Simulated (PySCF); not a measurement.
Structure with atom numbers: `[NH2:1][c:2]1[cH:3][cH:4][cH:5][cH:6][c:7]1[Br:8]` (H(Xn): hydrogen on atom n).

- PBE0-D3(BJ)/def2-TZVP geometry
- σ from GIAO-B97-2/pcSseg-2
- program: PySCF 2.14
- gas phase, relativity neglected, one averaged value for each set of equivalent atoms, one conformer

Task: List the cross peaks expected in HSQC, COSY and HMBC spectra.

Result: 

HSQC (one-bond C–H):
```csv
δH,δC
7.56 (H(C6)),140.3 (C6)
7.28 (H(C4)),135.0 (C4)
6.83 (H(C5)),123.6 (C5)
6.82 (H(C3)),119.6 (C3)
```

COSY cross peaks (H two or three bonds apart, from the bond graph; peaks can be absent where the dihedral angle is near 90°):
```csv
δH,δH
7.56 (H(C6)),6.83 (H(C5))
7.28 (H(C4)),6.83 (H(C5))
7.28 (H(C4)),6.82 (H(C3))
```

HMBC (two and three bonds, from the bond graph):
```csv
δH,δC
7.56 (H(C6)),"152.6 (C2), 135.0 (C4), 127.2 (C7), 123.6 (C5)"
7.28 (H(C4)),"152.6 (C2), 140.3 (C6), 123.6 (C5), 119.6 (C3)"
6.83 (H(C5)),"140.3 (C6), 135.0 (C4), 127.2 (C7), 119.6 (C3)"
6.82 (H(C3)),"152.6 (C2), 135.0 (C4), 127.2 (C7), 123.6 (C5)"
```

δ = σ(ref) − σ, references computed at the same level: ¹H and ¹³C vs TMS.

Spin–orbit coupling is missing: it shields a carbon bonded to bromine, so the measured shift of such a carbon is lower than the computed one. Exchangeable OH/NH protons stand at their gas-phase positions; hydrogen bonding in a real sample shifts them, mostly to higher δ. Shifts are as computed. Against solution values, carbons near 30 ppm lie about +3 ppm off and those near 130 ppm about +7 ppm; carbons on Br a further +14 ppm. Of 1309 compounds with measured shifts, 239 miss one by over three times the rms of a fit or turn the order of signals round; such compounds aren't used in these exercises.

The B97-2/pcSseg-2 NMR shielding run behind this (14 atoms in its input) needed 4.1 min of wall time on 2 threads of Intel Xeon at 2.5 GHz, with a peak memory of 2.8 GiB. The host was shared with other jobs, which can slow a run.
